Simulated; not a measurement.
Input and output for C3H11AlN2, SMILES `C[CH](C)[Al]([NH2])[NH2]`.

```yaml
crystal:
  periodic: [false, false, false]
  atoms:
    - {symbol: C, position_ang: [0.731739, -0.762629, -1.621592]}
    - {symbol: C, position_ang: [-0.322735, -0.657705, -0.518962]}
    - {symbol: C, position_ang: [-0.271392, -1.874796, 0.403839]}
    - {symbol: Al, position_ang: [-0.215240, 1.041842, 0.468270]}
    - {symbol: N, position_ang: [-0.453163, 1.077038, 2.225756]}
    - {symbol: N, position_ang: [0.124132, 2.563217, -0.378676]}
    - {symbol: H, position_ang: [1.746591, -0.768491, -1.210285]}
    - {symbol: H, position_ang: [0.616997, -1.689121, -2.198236]}
    - {symbol: H, position_ang: [0.677048, 0.068608, -2.330410]}
    - {symbol: H, position_ang: [-1.308168, -0.656220, -1.008270]}
    - {symbol: H, position_ang: [-1.065993, -1.857397, 1.155527]}
    - {symbol: H, position_ang: [-0.378679, -2.810186, -0.159583]}
    - {symbol: H, position_ang: [0.681424, -1.934417, 0.940168]}
    - {symbol: H, position_ang: [-0.428066, 1.893026, 2.814324]}
    - {symbol: H, position_ang: [-0.628107, 0.257838, 2.783780]}
    - {symbol: H, position_ang: [0.186650, 3.474686, 0.043611]}
    - {symbol: H, position_ang: [0.287861, 2.634310, -1.369161]}
basis:
  gaussian: {orbitals: STO-3G}
hamiltonian: {xc: {name: wB97X-V}}
output: {forces: true}
```

```sh
$ dft run in.yaml --threads 4 --pin off --events-out ev --progress --plain --max-ram 11315MiB
```

It prints (some lines left out):

```
Functional definition: wB97X-V
597 factors; integrals over basis functions are off by at most 8.6e-5 eV
254 factors; integrals over basis functions are off by at most 2.0e-6 eV
mean field evaluation 1: about -12707.5826 eV, gradient 2.8e1 eV
mean field evaluation 2: about -12709.4263 eV, gradient 1.5e1 eV
mean field evaluation 4: about -12710.0621 eV, gradient 3.8e-1 eV
mean field evaluation 8: about -12709.9682 eV, gradient 3.1e-3 eV
mean field -12709.96815364 eV, -467.0827145203 hartree, gradient 8.6e-5 eV, S^2 0.000000; 0 other end points of the search recorded, 0 dependent functions left out
reference -12709.96815214 eV, -467.0827144653 hartree; 28, 28 occupied and 17, 17 virtual orbitals, 597 factors
Total energy: -12709.96815214 eV, -467.0827144653 hartree
Atom 0 at     0.731739    -0.762629    -1.621592 Å, force     0.501583    -0.223357    -0.455713 eV/Å
Atom 1 at    -0.322735    -0.657705    -0.518962 Å, force    -0.639697     1.891593     0.682613 eV/Å
Atom 2 at    -0.271392    -1.874796     0.403839 Å, force     0.113880    -0.647115     0.299291 eV/Å
Atom 3 at    -0.215240     1.041842     0.468270 Å, force     0.148666     0.353107     0.277741 eV/Å
Atom 4 at    -0.453163     1.077038     2.225756 Å, force     0.378198    -0.020282    -2.959636 eV/Å
Atom 5 at     0.124132     2.563217    -0.378676 Å, force    -0.593070    -2.534157     1.444810 eV/Å
Atom 6 at     1.746591    -0.768491    -1.210285 Å, force     0.199356    -0.015452     0.115329 eV/Å
Atom 7 at     0.616997    -1.689121    -2.198236 Å, force    -0.012056    -0.142370    -0.094397 eV/Å
Atom 8 at     0.677048     0.068608    -2.330410 Å, force    -0.090434     0.220415    -0.124499 eV/Å
Atom 9 at    -1.308168    -0.656220    -1.008270 Å, force    -0.092142    -0.136276    -0.118619 eV/Å
Atom 10 at    -1.065993    -1.857397     1.155527 Å, force    -0.202710     0.068051     0.139637 eV/Å
Atom 11 at    -0.378679    -2.810186    -0.159583 Å, force    -0.018053    -0.151586    -0.086886 eV/Å
Atom 12 at     0.681424    -1.934417     0.940168 Å, force     0.205226     0.007459     0.095504 eV/Å
Atom 13 at    -0.428066     1.893026     2.814324 Å, force     0.040480     1.105739     0.763032 eV/Å
Atom 14 at    -0.628107     0.257838     2.783780 Å, force    -0.235383    -1.079796     0.755698 eV/Å
Atom 15 at     0.186650     3.474686     0.043611 Å, force     0.079731     1.202080     0.588336 eV/Å
Atom 16 at     0.287861     2.634310    -1.369161 Å, force     0.216425     0.101948    -1.322241 eV/Å
Dipole moment:    -0.022670     0.177812     0.086003 e Å
```

Hardware: 4 threads of an Arm Neoverse V1 on a shared host. Wall time 4.4 s, peak host memory 0.21 GiB.
